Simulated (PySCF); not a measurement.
C2H10FNSi2, SMILES N[Si@@H](F)[SiH2]CC.

Geometry: PBE0-D3(BJ)/def2-SVP. The structure was generated by enumeration; whether it is a known compound was not checked. Other conformers were not sampled.

Two levels are set side by side: TDA-PBE/def2-SVPD (PySCF) and TDA-LC-ωPBE/def2-SVPD (PySCF). Vertical, same geometry. The lowest singlet is HOMO→LUMO 80 % with PBE and HOMO→LUMO 64 %, HOMO→LUMO+1 12 % with the other functional; states are paired by order. Differences are taken from unrounded values.

```json
[
 {"quantity": "lowest singlet excitation (eV)", "TDA-PBE": "5.99"},
 {"quantity": "lowest triplet excitation (TDA) (eV)", "TDA-PBE": "5.45"}
]
```

**Question.** These are the TDA-PBE values. What does TDA-LC-ωPBE give? (An estimate is asked for; the answer gives what the named calculation found.)

**Answer.** 
```tsv
quantity	TDA-LC-ωPBE	TDA-PBE minus TDA-LC-ωPBE
lowest singlet excitation (eV)	7.22	-1.23
lowest triplet excitation (TDA) (eV)	6.06	-0.60
```

A lower first singlet is the usual sign of a functional without exact exchange. Differences between two approximate levels are no errors against the true value.

Rough cost on one machine, each run with all the roots and properties that it gave: TDA-LC-ωPBE against TDA-PBE about 3 times.
